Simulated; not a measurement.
Program: an electronic-structure code.

input.yaml

```yaml
crystal:
  periodic: [false, false, false]
  atoms:
    - { symbol: Al, position_ang: [-0.132796, 0.042648, 0.051292] }
    - { symbol: F, position_ang: [-0.161787, -0.941616, 1.450579] }
    - { symbol: "N", position_ang: [1.577177, 0.339471, -0.592269] }
    - { symbol: H, position_ang: [2.320271, -0.287442, -0.279234] }
    - { symbol: H, position_ang: [1.729604, 0.504853, -1.587694] }
    - { symbol: H, position_ang: [-1.421261, 0.134842, -0.858733] }
    - { symbol: O, position_ang: [0.100826, 1.821982, 1.010154] }
    - { symbol: H, position_ang: [1.037052, 1.817741, 0.670121] }
    - { symbol: H, position_ang: [0.147514, 1.732321, 1.977086] }
basis:
  gaussian: { orbitals: cc-pVDZ }
hamiltonian:
  xc: b3lyp
neb:
  order_check: false
  images: 5
  f_tol: 0.05
  max_iterations: 8
  optimiser: fire
  climbing: true
  final_atoms:
    - { symbol: Al, position_ang: [-0.13569511, 0.04790367, 0.05132301] }
    - { symbol: F, position_ang: [-0.16387378, -0.93405, 1.45246882] }
    - { symbol: "N", position_ang: [1.57474098, 0.33858681, -0.59223087] }
    - { symbol: H, position_ang: [1.72881724, 0.50381883, -1.58745055] }
    - { symbol: H, position_ang: [2.31912726, -0.28649595, -0.27911614] }
    - { symbol: H, position_ang: [-1.41882912, 0.12461781, -0.86694208] }
    - { symbol: O, position_ang: [0.1023121, 1.82620408, 1.01459102] }
    - { symbol: H, position_ang: [1.03622855, 1.8211449, 0.66864638] }
    - { symbol: H, position_ang: [0.15377188, 1.72306984, 1.98001241] }
  initial_path:
    images:
      - { positions_ang: [[-0.132796, 0.042648, 0.051292], [-0.161787, -0.941616, 1.450579], [1.577177, 0.339471, -0.592269], [2.320271, -0.287442, -0.279234], [1.729604, 0.504853, -1.587694], [-1.421261, 0.134842, -0.858733], [0.100826, 1.821982, 1.010154], [1.037052, 1.817741, 0.670121], [0.147514, 1.732321, 1.977086]] }
      - { positions_ang: [[-0.08688078, 0.02844138, 0.02968137], [-0.1211022, -0.62885927, 1.64237531], [1.61421048, 0.22715125, -0.70714217], [2.26711677, -0.49653434, -0.57946076], [1.86811427, 0.64360656, -1.45967168], [-1.39038787, 0.09009141, -0.84680333], [0.09475984, 1.87155152, 0.88926275], [0.84500148, 1.87771779, 0.97459268], [0.10576801, 1.5516337, 1.89846783]] }
      - { positions_ang: [[-0.04096556, 0.01423475, 0.00807074], [-0.0804174, -0.31610254, 1.83417161], [1.65124396, 0.11483149, -0.82201535], [2.21396255, -0.70562668, -0.87968752], [2.00662454, 0.78236012, -1.33164935], [-1.35951475, 0.04534082, -0.83487366], [0.08869368, 1.92112105, 0.76837149], [0.65295096, 1.93769458, 1.27906436], [0.06402202, 1.3709464, 1.81984966]] }
      - { positions_ang: [[0.00494966, 2.813e-05, -0.01353989], [-0.0397326, -0.00334581, 2.02596792], [1.68827744, 0.00251174, -0.93688852], [2.16080832, -0.91471901, -1.17991428], [2.1451348, 0.92111368, -1.20362703], [-1.32864162, 0.00059024, -0.82294398], [0.08262752, 1.97069057, 0.64748024], [0.46090044, 1.99767137, 1.58353604], [0.02227603, 1.19025909, 1.7412315]] }
      - { positions_ang: [[-0.04193193, 0.01598664, 0.00808108], [-0.08111299, -0.31358054, 1.83480155], [1.65043196, 0.11453676, -0.82200263], [2.0168113, -0.44187306, -1.3157597], [2.20313229, 0.51857714, -0.89545673], [-1.35870412, 0.04193276, -0.83761002], [0.08918905, 1.92252841, 0.7698505], [0.65267648, 1.93882921, 1.27857282], [0.06610798, 1.36786267, 1.82082513]] }
      - { positions_ang: [[-0.08881352, 0.03194516, 0.02970204], [-0.12249339, -0.62381527, 1.64363519], [1.61258647, 0.22656179, -0.70711675], [1.87281427, 0.03097289, -1.45160512], [2.26112978, 0.1160406, -0.58728644], [-1.38876662, 0.08327529, -0.85227605], [0.09575058, 1.87436624, 0.89222076], [0.84445252, 1.87998706, 0.9736096], [0.10993993, 1.54546625, 1.90041877]] }
      - { positions_ang: [[-0.13569511, 0.04790367, 0.05132301], [-0.16387378, -0.93405, 1.45246882], [1.57474098, 0.33858681, -0.59223087], [1.72881724, 0.50381883, -1.58745055], [2.31912726, -0.28649595, -0.27911614], [-1.41882912, 0.12461781, -0.86694208], [0.1023121, 1.82620408, 1.01459102], [1.03622855, 1.8211449, 0.66864638], [0.15377188, 1.72306984, 1.98001241]] }
  n_images: 5
```

Launched with:

```bash
$ dft run input.yaml --threads 2 --pin off --max-ram 3072MiB --backend cpu --events-out ev --progress --plain --runs-dir out
```

**Question.** What does the program answer?

**Answer.** The input was rejected before any iteration.

```
Error: YAML parse error: error: line 43 column 3: unknown field `n_images`, expected one of images, spring, climbing, order_check, relax_end_points, f_tol, exx_force_gate, max_iterations, max_displacement, density_extrapolation, optimiser, initial_path, freeze_fraction, magnetization_jump, magnetization_bend, levels_near_fermi, parallel_images, constraints, final_atoms
  --> <input>:43:3
   |
41 |       - { positions_ang: [[-0.08881352, 0.03194516, 0.02970204], [-…
42 |       - { positions_ang: [[-0.13569511, 0.04790367, 0.05132301], [-…
43 |   n_images: 5
   |   ^ unknown field `n_images`, expected one of images, spring, climbing, order_check, relax_end_points, f_tol, exx_force_gate, max_iterations, max_displacement, density_extrapolation, optimiser, initial_path, freeze_fraction, magnetization_jump, magnetization_bend, levels_near_fermi, parallel_images, constraints, final_atoms
```

Time and hardware: the B3LYP/cc-pVDZ path search behind this (9 atoms in its input) lasted 0.03 s of wall time on 2 threads of Arm Neoverse V1. The host was shared, and the program was a development build.
